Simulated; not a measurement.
Reactions of C3H6GeO (`[CH3][GeH]1[CH]=[C]1O`).

Computed with an electronic-structure code on PBE0-D4/def2-TZVP structures; ΔE is electronic, products minus reactants. CCSD(T)/CBS adds triple-zeta CCSD(T) − MP2 to the extrapolated MP2 energy (def2 sets, frozen cores). This one scheme is used for every species, atoms too. Functionals use def2-TZVPP. No spin–orbit coupling; open shells (•) take unrestricted orbitals. Spin–orbit coupling would lower the free atoms: a little for C, O; clearly for Ge. Bonds to Ge are less sure, by a few kJ/mol each and by 10 to 20 or more in all where they break to atoms, as the def2 sets lack core-valence functions. Scalar relativity is left out up to krypton. One conformer a species, not always the lowest.

```csv
reaction,ωB97X-V (kJ/mol),PBE-D4 (kJ/mol),MP2/CBS(def2) (kJ/mol),PBE0-D4 (kJ/mol)
`[CH3][GeH]1[CH]=[C]1O` → `C#C[O][GeH2][CH3]`,-46,-25,-43,-28
`[CH3][GeH]1[CH]=[C]1O` → `C#C[CH](O)[GeH3]`,42,56,42,57
`[CH3][GeH]1[CH]=[C]1O` → 3 C• + Ge• + 6 H• + O•,4125,4237,4209,4145
`[CH3][GeH]1[CH]=[C]1O` → `CO[C]1=[CH][GeH2]1`,68,70,81,72
`[CH3][GeH]1[CH]=[C]1O` → `C=[C]([GeH3])C=O`,-98,-85,-78,-83
```

Task: Give the CCSD(T)/CBS values in the same order. (Estimate.)

Result: The calculation gave: -43, 38, 4126, 75, -92 kJ/mol.

Largest T1 diagnostic: 0.014, for `C=[C]([GeH3])C=O`.

Wall-clock times of runs on species here (11 atoms): PBE-D4/def2-TZVPP single point (5 runs), 1.9 to 2.8 s each; PBE0-D4/def2-TZVPP single point (5 runs), 2.4 to 3.4 s each; PBE0-D4/def2-TZVP relaxation (5 runs), 19 to 44 s each; CCSD(T)/def2-TZVPP single point (5 runs), 2.4 to 4.5 min each. They ran on 4 threads of various Arm Neoverse and Intel Xeon processors. The hosts were shared with other jobs. The program was a development build.
